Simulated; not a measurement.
`C[CH2][Al]([SiH3])[Cl]` + H₂O → `C[CH2][Al]([OH])[Cl]` + SiH₄  (formal hydrolysis of the Al–Si bond)

Isolated molecules relaxed with PBE0-D4/def2-TZVP; ΔE leaves out vibrations. CBS: MP2 limit from def2 TZ/QZ plus the TZ coupled-cluster correction, frozen cores. This one scheme is used for every species. One conformer a species, not always the lowest.

```csv
level,ΔE (kJ/mol)
HF/def2-TZVPP,-155.8
CCSD/def2-TZVPP,-140.3
```

Task: What does CCSD(T)/CBS give? (Best estimate.)

Result: the program gave: -134.8 kJ/mol. The listed levels differ from it by -21.0, -5.5 kJ/mol.

Largest T1 diagnostic among the species: 0.011.

The D4 term adds +4.1 kJ/mol with B3LYP and +2.6 kJ/mol with PBE0; it sums over pairs of atoms, weighted by their polarisabilities, and B3LYP, whose exchange is more repulsive, gets the larger term. From PBE to PBE0 (25 % exact exchange), in def2-TZVPP and without D4, ΔE moves by −3.4 kJ/mol.

B3LYP here is the variant with VWN-RPA as its local correlation; programs differ in this.

CCSD(T)/CBS has its own doubt, a few kJ/mol and more with outer-core shells, so smaller differences from it don't rank the levels.

Wall-clock times of runs on species here (3 to 13 atoms): PBE0-D4/def2-TZVPP single point (4 runs), 0.2 to 3.7 s each; CCSD(T)/def2-TZVPP single point (4 runs), 0.3 s to 3.4 min each. They ran on 2 to 4 threads of Arm Neoverse V2 (where recorded). Some hosts were shared, so the times are rough. The program was a development build.
